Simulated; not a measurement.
The numbers below are computed, except where a source is named.
Tc15+, configuration [Ne] 3s2 3p5 3d10 4f1 (not the ground configuration).

Code: a radial shooting solver on a logarithmic mesh with Libxc functionals. Model: scalar-relativistic Kohn-Sham, PBE, spin-polarised, spherical densities, point nucleus; open shells are filled with parallel spins first (spin-orbit coupling, left out, can overturn this in heavy ions).

Energy parts (eV):
total: -113878.844
kinetic: 117662.130
electron-nucleus: -263882.797
Hartree: 35495.622
exchange-correlation: -3153.798

Orbitals (lengths in bohr, moments of r in powers of bohr; r(max) is where P^2 peaks):
| orbital | occ. | eigenvalue (eV) | r(max) |
|---|---|---|---|
| 1s up | 1 | -21264.06 | 0.02228 |
| 1s down | 1 | -21262.81 | 0.02228 |
| 2s up | 1 | -3354.832 | 0.1260 |
| 2s down | 1 | -3354.108 | 0.1260 |
| 2p up | 3 | -3044.719 | 0.1007 |
| 2p down | 3 | -3043.501 | 0.1007 |
| 3s up | 1 | -872.0736 | 0.3689 |
| 3s down | 1 | -868.9306 | 0.3688 |
| 3p up | 3 | -769.4401 | 0.3613 |
| 3p down | 2 | -766.2781 | 0.3612 |
| 3d up | 5 | -604.7560 | 0.3051 |
| 3d down | 5 | -602.0386 | 0.3047 |
| 4f up | 1 | -220.2959 | 0.8913 |
| 4f down | 0 | -216.3048 | 0.8875 |

The highest occupied level is 4f up at -220.30 eV. The density falls to 0.001 e/bohr^3 at r = 2.02 bohr. Summed over all electrons, <r^2> = 4.415 bohr^2, which gives a Langevin (diamagnetic) susceptibility term of -3.5 x 10^-6 cm^3/mol.

The calculation behind this took 0.21 s (wall time) on one thread (processor not recorded).
